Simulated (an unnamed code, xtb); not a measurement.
One start relaxed at several levels (xtb for GFN2-xTB, else the unnamed code in def2-TZVP; the unnamed code runs restricted): GeF(CH3)3, start shape: square planar, trans C/C, C/F.

```xyz
14

Ge     0.4797    -0.0870    -0.1323
C      0.3778     1.3336    -1.4363
H      0.6761     2.2744    -0.9736
H      1.0448     1.1115    -2.2693
H     -0.6452     1.4182    -1.8032
C     -1.3541     0.2457     0.3735
H     -2.0171    -0.3647    -0.2397
H     -1.4939    -0.0097     1.4238
H     -1.5878     1.2995     0.2221
C      0.5816    -1.5077     1.1717
H      0.2833    -2.4485     0.7090
H      1.6045    -1.5922     1.5386
H     -0.0854    -1.2856     2.0047
F      2.1357    -0.3875    -0.5891
```
Charge 0, spin multiplicity 1.

Bonds are judged by distance (1.2 times the sum of covalent radii, 1.32 for bridging hydrogen, 1.5 where pieces are held stiffly; atoms across a flat four-ring of two O, N, S or halogen bridges, and doubly bridged s-block atoms, are not joined).

```tsv
level	first stationary point	lowering from it (kcal/mol)	final structure	point group	C–Ge bonds (Å)	F–Ge bonds (Å)	C–H bonds (Å)	lowest mode (cm⁻¹)	rough cost (core-s, shared machine)
GFN2-xTB	minimum	0.0	same bonds, four-coordinate with largest angles of 115° and 115°	C3v	1.987	1.785	1.085 to 1.086	68	-
PBE	minimum	0.0	same bonds, tetrahedral	C3v	1.961	1.784	1.098 to 1.099	96	700
PBE0	minimum	0.0	same bonds, tetrahedral	C3v	1.944	1.759	1.091 to 1.092	98	1000
```
